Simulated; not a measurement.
Reaction (formal exchange of groups at the Si–F bond): `F[SiH2]N[SiH2]Cl` + `FC(F)(F)[SiH3]` → `[SiH3][SiH2]N[SiH2]Cl` + `FC(F)(F)F`

Gas-phase electronic energies from the program, PBE0-D4/def2-TZVP geometries. CBS: MP2 limit from def2 TZ/QZ plus the TZ coupled-cluster correction, frozen cores. DFT in def2-TZVPP. HSE06 is defined as in plane-wave codes. Each species was taken in one conformer, which may not be the lowest.

CCSD(T)/CBS gives +1.63 eV.

Question: Another level gave +1.36 eV. Which?
A. r2SCAN/def2-TZVPP
B. PBE-D4/def2-TZVPP
C. r2SCAN0-D4/def2-TZVPP
D. HSE06-D4/def2-TZVPP

Answer: B. PBE-D4 1.36, r2SCAN 1.48, HSE06-D4 1.32, r2SCAN0-D4 1.42 eV.

Question: What do rigid-rotor, harmonic-oscillator terms from PBE0-D4/def2-TZVP frequencies (298.15 K, 1 bar) make of the CCSD(T)/CBS value? (Estimate.)

Answer: the program gave: ΔZPE = 0.00 eV, ΔH = +1.62 eV, ΔS = -16 J/(mol·K), ΔG = +1.67 eV. Modes under 50 cm⁻¹ make the entropy rough.

Largest T1 diagnostic among the species: 0.013.

Leaving LDA and LC-ωPBE aside and taking each functional with its dispersion term where it has one, the values, not all of them listed here, spread over 0.35 eV, from HSE06-D4 to B2PLYP. LDA lies −0.15 eV from PBE without D4. From r2SCAN to r2SCAN0 (25 % exact exchange), in def2-TZVPP and without D4, ΔE moves by −0.04 eV. At CCSD(T), def2-SVP lies −0.52 eV from the extrapolated value and def2-TZVPP −0.11 eV.

CCSD(T)/CBS has its own doubt, a few kJ/mol and more with outer-core shells, so smaller differences from it don't rank the levels.

Wall times of runs on species here (5 to 13 atoms): LC-wPBE/def2-TZVPP single point, 1.6 s on 4 threads; CCSD(T)/def2-SVP single point (4 runs), 1.6 to 7 s each on 2 to 4 threads; r2SCAN0-D4/def2-TZVPP single point (4 runs), 2.9 to 10 s each on 2 to 4 threads; CCSD(T)/def2-TZVPP single point (4 runs), 16 s to 8.8 min each on 2 to 4 threads. The processor was Arm Neoverse V2 (where recorded). Some hosts were shared, so the times are rough. The program was a development build.
